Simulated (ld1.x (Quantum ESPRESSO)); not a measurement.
Building the TM potential for tellurium (LDA (PZ), scalar-relativistic).

The input file (ld1.x (Quantum ESPRESSO) 7.5):

```
&input
   title='Te', zed=52., rel=1, dft='PZ', iswitch=3,
   config='[Kr] 4d10 5s2 5p2',
   nld=2, rlderiv=2.30, eminld=-4.0, emaxld=5.0, deld=0.02
 /
 &inputp
   pseudotype=2, tm=.true., lloc=1,
   nlcc=.false.,
   file_pseudopw='Te.UPF', file_wfcaegen='ae.wfc', file_wfcncgen='nc.wfc', file_beta='beta', file_chi='chi'
 /
2
5S  1  0   2.00   0.00  1.35  1.35  0.0
5P  2  1   2.00   0.00  2.10  2.10  0.0
 &test
   configts(1)='5s2 5p2'
 /
```

Command:

```bash
ld1.x < Te.in > Te.out
```

Resulting log (shortened: banner, matrices, multipoles, cross overlaps and the repeated all-electron block are left out):

```
Program LD1 v.7.5
     --------------------------- All-electron run ----------------------------

     Te
     scalar relativistic calculation

     atomic number is 52.00
     dft =PZ   lsd =0 sic =0 latt =0  beta=0.20 tr2=1.0E-14
     Exchange-correlation= PZ
                           (   1   1   0   0   0   0   0)
     mesh =1245 r(mesh) =  99.36066 a.u. xmin = -7.00 dx = 0.01250
     1 Ry =  13.60569312 eV, c = 137.03599908

     n l     nl                  e(Ry)          e(Ha)          e(eV)
     1 0     1S 1( 2.00)     -2323.5322     -1161.7661    -31613.2662
     2 0     2S 1( 2.00)      -357.6076      -178.8038     -4865.4988
     2 1     2P 1( 6.00)      -321.3547      -160.6773     -4372.2528
     3 0     3S 1( 2.00)       -72.2816       -36.1408      -983.4413
     3 1     3P 1( 6.00)       -60.4959       -30.2479      -823.0886
     4 0     4S 1( 2.00)       -13.4862        -6.7431      -183.4891
     4 1     4P 1( 6.00)        -9.8246        -4.9123      -133.6712
     3 2     3D 1(10.00)       -42.6234       -21.3117      -579.9204
     4 2     4D 1(10.00)        -4.4894        -2.2447       -61.0819
     5 0     5S 1( 2.00)        -2.4307        -1.2154       -33.0720
     5 1     5P 1( 2.00)        -1.6605        -0.8303       -22.5923

     final scf error:  5.0E-15 reached in  26 iterations

     Etot =  -13575.632435 Ry,   -6787.816218 Ha, -184705.888862 eV

     Ekin =   14220.708973 Ry,    7110.354486 Ha,  193482.602277 eV
     Encl =  -32780.771551 Ry,  -16390.385776 Ha, -446005.118059 eV
     Eh   =    5322.936893 Ry,    2661.468447 Ha,   72422.245882 eV
     Exc  =    -338.506750 Ry,    -169.253375 Ha,   -4605.618962 eV

     normalization and overlap integrals

     s(1S/1S) =  1.000000  <r> =   0.0278  <r2> =    0.0010  r(max) =   0.0181
     s(2S/2S) =  1.000000  <r> =   0.1200  <r2> =    0.0170  r(max) =   0.1014
     s(2P/2P) =  1.000000  <r> =   0.1048  <r2> =    0.0134  r(max) =   0.0810
     s(3S/3S) =  1.000000  <r> =   0.3226  <r2> =    0.1190  r(max) =   0.2934
     s(3P/3P) =  1.000000  <r> =   0.3206  <r2> =    0.1192  r(max) =   0.2861
     s(4S/4S) =  1.000000  <r> =   0.7644  <r2> =    0.6609  r(max) =   0.7038
     s(4P/4P) =  1.000000  <r> =   0.8208  <r2> =    0.7688  r(max) =   0.7399
     s(3D/3D) =  1.000000  <r> =   0.2970  <r2> =    0.1045  r(max) =   0.2372
     s(4D/4D) =  1.000000  <r> =   0.9691  <r2> =    1.1029  r(max) =   0.8076
     s(5S/5S) =  1.000000  <r> =   1.9694  <r2> =    4.3615  r(max) =   1.7529
     s(5P/5P) =  1.000000  <r> =   2.3318  <r2> =    6.1425  r(max) =   2.0365

     ------------------------ End of All-electron run ------------------------

     --------------------- Generating NC pseudopotential ---------------------

      Generating local pot.: lloc=1, matching radius rcloc =   2.1000

      Wfc   5S  rcut= 1.348  Using Troullier-Martins method

     ------------------- End of pseudopotential generation -------------------

     Computing logarithmic derivative in   2.29338
     Computing logarithmic derivative in   2.29338
     Computing the partial wave expansion
     R is outside the sphere for l=    0 j= 0.00
       no projector for channel:   1

     ---------------------- Testing the pseudopotential ----------------------

     Te
     scalar relativistic calculation

     atomic number is 52.00   valence charge is  6.00
     dft =PZ   lsd =0 sic =0 latt =0  beta=0.20 tr2=1.0E-14
     mesh =1245 r(mesh) =  99.36066 xmin = -7.00 dx = 0.01250

     n l     nl             e AE (Ry)        e PS (Ry)    De AE-PS (Ry)
     1 0     5S   1( 2.00)       -2.43075       -2.43073       -0.00002
     2 1     5P   1( 2.00)       -1.66050       -1.66050        0.00000

     eps = 5.7E-15  iter =  6

     Etot =  -13575.632435 Ry,   -6787.816218 Ha, -184705.888862 eV
     Etotps =   -14.184059 Ry,      -7.092029 Ha,    -192.983950 eV

     Ekin =       4.263612 Ry,       2.131806 Ha,      58.009394 eV
     Encl =     -21.789739 Ry,     -10.894870 Ha,    -296.464503 eV
     Ehrt =       6.674928 Ry,       3.337464 Ha,      90.817028 eV
     Ecxc =      -2.217468 Ry,      -1.108734 Ha,     -30.170194 eV
     Epseu=      -1.115392 Ry,      -0.557696 Ha,     -15.175675 eV

     ---------------------- End of pseudopotential test ----------------------
```

Generation and configuration tests took about 1.8 s on one core of a shared server CPU.

Transferability test of the new file with ld1.x, input:

```
&input
   title='Te', zed=52., rel=1, dft='PZ', iswitch=2,
   config='[Kr] 4d10 5s2 5p2'
 /
 &test
   file_pseudo='Te.UPF', nconf=10,
   configts(1)='5s2 5p2',
   configts(2)='5s2 5p4',
   configts(3)='5s2 5p3',
   configts(4)='5s2 5p1',
   configts(5)='5s0 5p6',
   configts(6)='5s1 5p5',
   configts(7)='5s2 5p4.3',
   configts(8)='5s2 5p3.5',
   configts(9)='5s2 5p2', lsdts(9)=1,
   configts(10)='5s2 5p4', lsdts(10)=1
 /
```

```bash
ld1.x < Te.test.in > Te.test.out
```

Pseudopotential blocks of its output, shortened (energy terms left out):

```
     ---------------------- Testing the pseudopotential ----------------------

     n l     nl             e AE (Ry)        e PS (Ry)    De AE-PS (Ry)
     1 0     5S   1( 2.00)       -2.43075       -2.43073       -0.00002
     2 1     5P   1( 2.00)       -1.66050       -1.66050        0.00000

     eps = 5.2E-15  iter =  6

     Etot =  -13575.632435 Ry,   -6787.816218 Ha, -184705.888862 eV
     Etotps =   -14.184059 Ry,      -7.092029 Ha,    -192.983950 eV

     ---------------------- End of pseudopotential test ----------------------

          ---------------------- Testing the pseudopotential ----------------------

     n l     nl             e AE (Ry)        e PS (Ry)    De AE-PS (Ry)
     1 0     5S   1( 2.00)       -1.12898       -1.13114        0.00216
     2 1     5P   1( 4.00)       -0.44960       -0.45144        0.00184

     eps = 3.7E-15  iter = 11

     Etot =  -13577.696953 Ry,   -6788.848477 Ha, -184733.978065 eV
     Etotps =   -16.252262 Ry,      -8.126131 Ha,    -221.123295 eV
     dEtot_ae =      -2.064518 Ry
     dEtot_ps =      -2.068204 Ry,   Delta E=       0.003685 Ry

     ---------------------- End of pseudopotential test ----------------------

          ---------------------- Testing the pseudopotential ----------------------

     n l     nl             e AE (Ry)        e PS (Ry)    De AE-PS (Ry)
     1 0     5S   1( 2.00)       -1.74453       -1.74662        0.00209
     2 1     5P   1( 3.00)       -1.02138       -1.02326        0.00188

     eps = 4.7E-15  iter =  8

     Etot =  -13576.968165 Ry,   -6788.484083 Ha, -184724.062397 eV
     Etotps =   -15.521302 Ry,      -7.760651 Ha,    -211.178070 eV
     dEtot_ae =      -1.335730 Ry
     dEtot_ps =      -1.337243 Ry,   Delta E=       0.001513 Ry

     ---------------------- End of pseudopotential test ----------------------

          ---------------------- Testing the pseudopotential ----------------------

     n l     nl             e AE (Ry)        e PS (Ry)    De AE-PS (Ry)
     1 0     5S   1( 2.00)       -3.17071       -3.16491       -0.00580  !
     2 1     5P   1( 1.00)       -2.35117       -2.34571       -0.00546  !

     eps = 5.1E-15  iter =  9

     Etot =  -13573.630912 Ry,   -6786.815456 Ha, -184678.656752 eV
     Etotps =   -12.184316 Ry,      -6.092158 Ha,    -165.776066 eV
     dEtot_ae =       2.001523 Ry
     dEtot_ps =       1.999743 Ry,   Delta E=       0.001781 Ry

     ---------------------- End of pseudopotential test ----------------------

          ---------------------- Testing the pseudopotential ----------------------

     n l     nl             e AE (Ry)        e PS (Ry)    De AE-PS (Ry)
     1 0     5S   1( 0.00)       -1.23717       -1.22680       -0.01037  !
     2 1     5P   1( 6.00)       -0.52692       -0.52844        0.00152

     eps = 9.3E-15  iter = 11

     Etot =  -13576.306721 Ry,   -6788.153361 Ha, -184715.062990 eV
     Etotps =   -14.867707 Ry,      -7.433854 Ha,    -202.285465 eV
     dEtot_ae =      -0.674286 Ry
     dEtot_ps =      -0.683649 Ry,   Delta E=       0.009363 Ry

     ---------------------- End of pseudopotential test ----------------------

          ---------------------- Testing the pseudopotential ----------------------

     n l     nl             e AE (Ry)        e PS (Ry)    De AE-PS (Ry)
     1 0     5S   1( 1.00)       -1.18474       -1.18456       -0.00018
     2 1     5P   1( 5.00)       -0.48942       -0.49120        0.00178

     eps = 5.7E-15  iter = 10

     Etot =  -13577.009555 Ry,   -6788.504778 Ha, -184724.625539 eV
     Etotps =   -15.565448 Ry,      -7.782724 Ha,    -211.778711 eV
     dEtot_ae =      -1.377120 Ry
     dEtot_ps =      -1.381389 Ry,   Delta E=       0.004269 Ry

     ---------------------- End of pseudopotential test ----------------------

          ---------------------- Testing the pseudopotential ----------------------

     n l     nl             e AE (Ry)        e PS (Ry)    De AE-PS (Ry)
     1 0     5S   1( 2.00)       -0.96236       -0.96428        0.00192
     2 1     5P   1( 4.30)       -0.29498       -0.29657        0.00159

     eps = 1.2E-15  iter = 14

     Etot =  -13577.808384 Ry,   -6788.904192 Ha, -184735.494151 eV
     Etotps =   -16.364238 Ry,      -8.182119 Ha,    -222.646800 eV
     dEtot_ae =      -2.175949 Ry
     dEtot_ps =      -2.180179 Ry,   Delta E=       0.004231 Ry

     ---------------------- End of pseudopotential test ----------------------

          ---------------------- Testing the pseudopotential ----------------------

     n l     nl             e AE (Ry)        e PS (Ry)    De AE-PS (Ry)
     1 0     5S   1( 2.00)       -1.42644       -1.42876        0.00232
     2 1     5P   1( 3.50)       -0.72574       -0.72778        0.00204

     eps = 2.2E-15  iter =  9

     Etot =  -13577.404086 Ry,   -6788.702043 Ha, -184729.993403 eV
     Etotps =   -15.958333 Ry,      -7.979167 Ha,    -217.124187 eV
     dEtot_ae =      -1.771651 Ry
     dEtot_ps =      -1.774275 Ry,   Delta E=       0.002624 Ry

     ---------------------- End of pseudopotential test ----------------------

          ---------------------- Testing the pseudopotential ----------------------

     n l     nl             e AE (Ry)        e PS (Ry)    De AE-PS (Ry)
     1 0     5S   1( 1.00)       -2.47145       -2.48356        0.01211  !
     2 1     5P   1( 2.00)       -1.70250       -1.71067        0.00817  !
     1 0     5S   2( 1.00)       -2.37243       -2.34801       -0.02442  !
     2 1     5P   2( 0.00)       -1.59927       -1.58177       -0.01750  !

     eps = 4.2E-15  iter = 13

     Etot =  -13575.682722 Ry,   -6787.841361 Ha, -184706.573050 eV
     Etotps =   -14.246719 Ry,      -7.123360 Ha,    -193.836487 eV
     dEtot_ae =      -0.050287 Ry
     dEtot_ps =      -0.062660 Ry,   Delta E=       0.012373 Ry

     ---------------------- End of pseudopotential test ----------------------

          ---------------------- Testing the pseudopotential ----------------------

     n l     nl             e AE (Ry)        e PS (Ry)    De AE-PS (Ry)
     1 0     5S   1( 1.00)       -1.15852       -1.16890        0.01038  !
     2 1     5P   1( 3.00)       -0.47894       -0.48525        0.00632  !
     1 0     5S   2( 1.00)       -1.08588       -1.07379       -0.01209  !
     2 1     5P   2( 1.00)       -0.40777       -0.40134       -0.00644  !

     eps = 9.3E-15  iter = 13

     Etot =  -13577.732220 Ry,   -6788.866110 Ha, -184734.457895 eV
     Etotps =   -16.293879 Ry,      -8.146940 Ha,    -221.689518 eV
     dEtot_ae =      -2.099785 Ry
     dEtot_ps =      -2.109820 Ry,   Delta E=       0.010035 Ry

     ---------------------- End of pseudopotential test ----------------------
```
